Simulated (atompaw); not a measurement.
**Pseudopotential generation for Bi: PAW (atompaw), LDA (PW92), scalar-relativistic.**

```
Element                 : Bi
Generator               : atompaw 4.2.0.5
Type                    : PAW
Functional              : LDA (PW92)
Relativity              : scalar-relativistic
Frozen core             : [Xe] 4f14
Valence charge          : 15
Reference configuration : 5d10 6s2 6p3
Partial waves           : 6s (bound): rc 1.95 bohr; 6s channel at -0.5 Ry: rc 1.50 bohr; 6p (bound): rc 1.95 bohr; 6p channel at 0.05 Ry: rc 1.95 bohr; 5d (bound): rc 1.95 bohr; 5d channel at 2.25 Ry: rc 1.45 bohr
Local potential         : ultrasoft scheme with l = 3 at 0 Ry, radius 1.40 bohr
Core correction         : smooth core density matched at 1.55 bohr
Augmentation charge     : sinc compensation charge, radius 1.65 bohr; PAW radius 1.95 bohr; waves and projectors: custom rrkj vanderbiltortho
```

All-electron outer shells of the reference configuration (LDA (PW92), scalar-relativistic, ld1.x):

```csv
shell,level (eV),outermost node (bohr),outermost maximum (bohr)
4f,-152.95,–,0.34
5p,-95.96,0.48,0.86
5d,-27.19,0.51,1.03
6s,-14.76,0.98,1.86
6p,-4.77,1.14,2.44
```

Question: Is a potential produced?

Answer: No. atompaw 4.2.0.5 stopped with "atompaw: The overlap operator has at least one negative eigenvalue!": the overlap operator built from these waves and projectors is not positive definite.

Run time: the atompaw run behind this lasted 15 s of wall time on one thread (processor not recorded).
